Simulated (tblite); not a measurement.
Parent: `[CH3:1]/[CH:2]=[C:3](/[SiH3:4])[CH2:5][F:6]` with C2–C3–C5–F6 179°, C4H9FSi.

The geometries are computed with GFN2-xTB (gas phase). One conformer each, not checked by frequencies here.

```
coordinate of the parent    value
                   C1–C2  1.494 Å
                   C2=C3  1.329 Å
                  C3–Si4  1.891 Å
                   C3–C5  1.499 Å
                   C5–F6  1.378 Å
                C1–C2–C3   127.3°
               C2–C3–Si4   123.0°
                C2–C3–C5   121.7°
               Si4–C3–C5   115.3°
                C3–C5–F6   110.4°
```

Problem. How does the shared frame change in `[CH3:1]/[C:2]([Cl:3])=[C:4](\[SiH3:5])[CH2:6][F:7]` with C2–C4–C6–F7 -179°, C4H8ClFSi? Atoms pair as C1 = C1, C2 = C2, C3 = C4, Si4 = Si5, C5 = C6, F6 = F7 (parent first).

Solution. 
```
   parent   relative  value in the relative  change
    C1–C2      C1–C2                1.487 Å  -0.007
    C2=C3      C2=C4                1.326 Å  -0.003
   C3–Si4     C4–Si5                1.895 Å  +0.004
    C3–C5      C4–C6                1.500 Å  +0.001
    C5–F6      C6–F7                1.375 Å  -0.003
 C1–C2–C3   C1–C2–C4                 129.2°    +1.9
C2–C3–Si4  C2–C4–Si5                 127.7°    +4.7
 C2–C3–C5   C2–C4–C6                 119.6°    -2.1
Si4–C3–C5  Si5–C4–C6                 112.7°    -2.6
 C3–C5–F6   C4–C6–F7                 110.6°    +0.2
```

Of the parent's bonds, C1–C2 changes most (-0.007 Å). Bonds of the relative outside the shared frame: C2–Cl3 1.757 Å.

Problem. How does the shared frame change in `[CH3:1]/[C:2](=[C:3](\[SiH3:4])[CH2:5][F:6])[CH:7]([CH3:8])[CH3:9]` with C2–C3–C5–F6 -69°, C1–C2–C7–C8 80°, C7H15FSi? Atoms pair as C1 = C1, C2 = C2, C3 = C3, Si4 = Si4, C5 = C5, F6 = F6 (parent first).

Solution. 
```
   parent   relative  value in the relative  change
    C1–C2      C1–C2                1.498 Å  +0.004
    C2=C3      C2=C3                1.340 Å  +0.011
   C3–Si4     C3–Si4                1.891 Å   0.000
    C3–C5      C3–C5                1.507 Å  +0.008
    C5–F6      C5–F6                1.385 Å  +0.007
 C1–C2–C3   C1–C2–C3                 121.4°    -5.9
C2–C3–Si4  C2–C3–Si4                 123.4°    +0.4
 C2–C3–C5   C2–C3–C5                 120.7°    -1.0
Si4–C3–C5  Si4–C3–C5                 115.8°    +0.5
 C3–C5–F6   C3–C5–F6                 111.6°    +1.2
```

Of the parent's bonds, C2–C3 changes most (+0.011 Å). Bonds of the relative outside the shared frame: C2–C7 1.515, C7–C8 1.533, C7–C9 1.530 Å.

Problem. How does the shared frame change in `[CH3:1][O:2][CH2:3]/[C:4]([CH3:5])=[C:6](\[SiH3:7])[CH2:8][F:9]` with C1–O2–C3–C4 -75°, O2–C3–C4–C5 146°, C4–C6–C8–F9 -152°, C6H13FOSi? Atoms pair as C1 = C5, C2 = C4, C3 = C6, Si4 = Si7, C5 = C8, F6 = F9 (parent first).

Solution. 
```json
{"parent": "C1–C2", "relative": "C5–C4", "value in the relative": "1.504 Å", "change": "+0.010"}
{"parent": "C2=C3", "relative": "C4=C6", "value in the relative": "1.331 Å", "change": "+0.002"}
{"parent": "C3–Si4", "relative": "C6–Si7", "value in the relative": "1.898 Å", "change": "+0.007"}
{"parent": "C3–C5", "relative": "C6–C8", "value in the relative": "1.497 Å", "change": "-0.002"}
{"parent": "C5–F6", "relative": "C8–F9", "value in the relative": "1.377 Å", "change": "-0.001"}
{"parent": "C1–C2–C3", "relative": "C5–C4–C6", "value in the relative": "124.8°", "change": "-2.5"}
{"parent": "C2–C3–Si4", "relative": "C4–C6–Si7", "value in the relative": "122.6°", "change": "-0.4"}
{"parent": "C2–C3–C5", "relative": "C4–C6–C8", "value in the relative": "120.7°", "change": "-1.0"}
{"parent": "Si4–C3–C5", "relative": "Si7–C6–C8", "value in the relative": "116.5°", "change": "+1.2"}
{"parent": "C3–C5–F6", "relative": "C6–C8–F9", "value in the relative": "111.1°", "change": "+0.7"}
```

Of the parent's bonds, C1–C2 changes most (+0.010 Å). Bonds of the relative outside the shared frame: C1–O2 1.406, O2–C3 1.410, C3–C4 1.510 Å.

Problem. How does the shared frame change in `[CH3:1]/[C:2]([CH2:3][NH2:4])=[C:5](/[SiH3:6])[CH2:7][F:8]` with C1–C2–C3–N4 150°, C2–C3–N4–H 168° and -71°, C2–C5–C7–F8 -152°, C5H12FNSi? Atoms pair as C1 = C1, C2 = C2, C3 = C5, Si4 = Si6, C5 = C7, F6 = F8 (parent first).

Solution. 
| parent | relative | value in the relative | change |
| --- | --- | --- | --- |
| C1–C2 | C1–C2 | 1.504 Å | +0.010 |
| C2=C3 | C2=C5 | 1.330 Å | +0.001 |
| C3–Si4 | C5–Si6 | 1.896 Å | +0.005 |
| C3–C5 | C5–C7 | 1.496 Å | -0.003 |
| C5–F6 | C7–F8 | 1.378 Å | 0.000 |
| C1–C2–C3 | C1–C2–C5 | 125.2° | -2.1 |
| C2–C3–Si4 | C2–C5–Si6 | 122.2° | -0.8 |
| C2–C3–C5 | C2–C5–C7 | 120.9° | -0.8 |
| Si4–C3–C5 | Si6–C5–C7 | 116.8° | +1.5 |
| C3–C5–F6 | C5–C7–F8 | 111.2° | +0.8 |

Of the parent's bonds, C1–C2 changes most (+0.010 Å). Bonds of the relative outside the shared frame: C2–C3 1.508, C3–N4 1.451 Å.

Problem. How does the shared frame change in `[CH3:1]/[C:2]([CH2:3][SiH3:4])=[C:5](/[SiH3:6])[CH2:7][F:8]` with C1–C2–C3–Si4 -79°, C2–C5–C7–F8 -166°, C5H13FSi2? Atoms pair as C1 = C1, C2 = C2, C3 = C5, Si4 = Si6, C5 = C7, F6 = F8 (parent first).

Solution. 
```csv
parent,relative,value in the relative,change
C1–C2,C1–C2,1.504 Å,+0.010
C2=C3,C2=C5,1.339 Å,+0.010
C3–Si4,C5–Si6,1.890 Å,-0.001
C3–C5,C5–C7,1.502 Å,+0.003
C5–F6,C7–F8,1.375 Å,-0.003
C1–C2–C3,C1–C2–C5,121.9°,-5.4
C2–C3–Si4,C2–C5–Si6,123.8°,+0.8
C2–C3–C5,C2–C5–C7,118.7°,-3.0
Si4–C3–C5,Si6–C5–C7,117.5°,+2.2
C3–C5–F6,C5–C7–F8,112.3°,+1.9
```

Of the parent's bonds, C1–C2 and C2–C3 change most and about equally (+0.010 Å). Bonds of the relative outside the shared frame: C2–C3 1.490, C3–Si4 1.911 Å.

Timing: 6 timed runs behind this (GFN2-xTB geometry optimisation; inputs of 15 to 24 atoms) took 0.37 to 3 s of wall time each (median 2 s), on one thread of various Arm Neoverse processors. The hosts were shared with other jobs, which can slow a run.
